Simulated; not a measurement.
Problem. The mean radii <r> (bohr) of the occupied orbitals of an atom or ion are listed with their occupations. Calculated with a radial shooting solver on a logarithmic mesh with Libxc functionals: Dirac Kohn-Sham, LDA (Slater exchange, Perdew-Wang correlation), spin-unpolarised, spherical densities, finite nucleus; Fermi nuclear charge, rms radius of each element as measured or else 0.836 A^(1/3) + 0.57 fm.

| orbital | occ. | <r> |
|---|---|---|
| 1s1/2 | 2 | 0.01555 |
| 2s1/2 | 2 | 0.06472 |
| 2p1/2 | 2 | 0.05293 |
| 2p3/2 | 4 | 0.06210 |
| 3s1/2 | 2 | 0.1683 |
| 3p1/2 | 2 | 0.1588 |
| 3p3/2 | 4 | 0.1755 |
| 3d3/2 | 4 | 0.1521 |
| 3d5/2 | 6 | 0.1572 |
| 4s1/2 | 2 | 0.3702 |
| 4p1/2 | 2 | 0.3705 |
| 4p3/2 | 4 | 0.4056 |
| 4d3/2 | 4 | 0.4081 |
| 4d5/2 | 6 | 0.4192 |
| 4f5/2 | 6 | 0.4261 |
| 5s1/2 | 2 | 0.8095 |
| 4f7/2 | 8 | 0.4322 |
| 5p1/2 | 2 | 0.8583 |
| 5p3/2 | 4 | 0.9466 |
| 5d3/2 | 4 | 1.150 |
| 5d5/2 | 6 | 1.189 |
| 6s1/2 | 2 | 1.981 |
| 6p1/2 | 2 | 2.307 |

Name the element and its charge. Open shells, if any, fill j = l - 1/2 first.

Solution. Z = 84, polonium, charge +2: Po2+ in [Hg] 6p2. The 1s radius gives Z: for a bare nucleus <r> = (2 gamma + 1)/(2Z) with gamma = sqrt(1 - (Z/c)^2), 0.01536 bohr for Z = 84, and screening makes it slightly larger (0.01555 here). The occupations add up to 82, and the charge is Z minus that.

The calculation behind this took 0.19 s (wall time) on one thread (processor not recorded).
